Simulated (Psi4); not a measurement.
Cl4SW, triplet, geometry from GFN2-xTB (such geometries of metal compounds can be far from the true shape) (the triplet is an excited state: tungsten(VI) is d0, so the ground state should be a closed-shell singlet) (core potentials on W).

Input for Psi4:
```
memory 2 GB

molecule mol {
0 3
W     0.000372   -0.000160    0.000395
S     1.597695   -0.688987    1.694562
Cl   -1.520087    0.655519   -1.612248
Cl    0.335022    2.121083    0.557249
Cl    1.258392   -0.948693   -1.561470
Cl   -1.578661   -1.178752    1.019869
}

set {
  basis def2-svp
  reference uks
}

energy('m06-2x')
print_variables()
```

### Question
What does this run give for the dipole moment, <S^2>, total energy?

### Answer

```json
{
 "dipole_moment": "0.56 D",
 "<S^2>": "2.009",
 "total_energy": "-2305.3197 Eh"
}
```

These values belong to the state on which the SCF converged, which isn't shown to be the lowest. M06-2X was made for main-group chemistry and isn't recommended for transition metals such as tungsten.

### Question
Roughly what does it cost on one core?

### Answer
around 18 core-seconds (rough).
